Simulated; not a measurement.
Reaction (formal loss of a carbene): `BBC[SiH3]` → `BB[SiH3]` + `[CH2]` (triplet)

Gas-phase electronic energies from the program, PBE0-D4/def2-TZVP geometries. CCSD(T)/CBS adds triple-zeta CCSD(T) − MP2 to the extrapolated MP2 energy (def2 sets, frozen cores). This one scheme is used for every species. DFT in def2-TZVPP. B3LYP here is the variant with VWN-RPA as its local correlation; programs differ in this. HSE06 is defined as in plane-wave codes. Triplets are unrestricted, without spin–orbit coupling. One conformer a species, not always the lowest.

Is it downhill or uphill in electronic energy at CCSD(T)/CBS, and by how much? (Best estimate.)

The calculation gave: Uphill: ΔE = +118.5 kcal/mol.

What do these levels give: LDA (SPW92), revPBE-D4, B97M-V, PBE0-D4, B3LYP-D4, PBE-QIDH, revPBE, r2SCANh, HSE06, HF/def2-SVP, MP2/def2-QZVPP, HF/CBS(def2)? (Estimate.)

The program gave: LDA (SPW92) 133.6, revPBE-D4 114.4, B97M-V 116.6, PBE0-D4 116.5, B3LYP-D4 115.7, PBE-QIDH 117.7, revPBE 109.5, r2SCANh 111.4, HSE06 115.2, HF/def2-SVP 84.4, MP2/def2-QZVPP 122.3, HF/CBS(def2) 83.6 kcal/mol.

What do rigid-rotor, harmonic-oscillator terms from PBE0-D4/def2-TZVP frequencies (298.15 K, 1 bar) make of the CCSD(T)/CBS value? (Estimate.)

The program gave: ΔZPE = -6.9 kcal/mol, ΔH = +113.3 kcal/mol, ΔS = 169 J/(mol·K), ΔG = +101.3 kcal/mol. Open shells count their whole term as degenerate.

Largest T1 diagnostic among the species: 0.015.

At CCSD(T), def2-SVP lies −5.7 kcal/mol from the extrapolated value and def2-TZVPP −2.9 kcal/mol. From BLYP to BHLYP (50 % exact exchange), in def2-TZVPP and without D4, ΔE moves by +0.8 kcal/mol. Leaving LDA and LC-ωPBE aside and taking each functional with its dispersion term where it has one, the values, not all of them listed here, spread over 8.5 kcal/mol, from r2SCAN0-D4 to ωB97X-V. LDA lies +17.8 kcal/mol from PBE without D4.

Wall-clock times of runs on species here (3 to 12 atoms): CCSD(T)/def2-SVP single point (3 runs), 0.46 to 4.6 s each; LC-wPBE/def2-TZVPP single point (3 runs), 0.55 to 4.2 s each; B3LYP-D4/def2-TZVPP single point (3 runs), 0.66 to 7.5 s each; B97M-V/def2-TZVPP single point (3 runs), 1.1 to 16 s each; CCSD(T)/def2-TZVPP single point (3 runs), 1 s to 9.7 min each; PBE0-D4/def2-TZVP vibrational analysis (3 runs), 1.9 s to 3.5 min each. They ran on 2 threads of various AMD EPYC, Arm Neoverse and Intel Xeon processors. The hosts were shared, so the times are rough. The program was a development build.
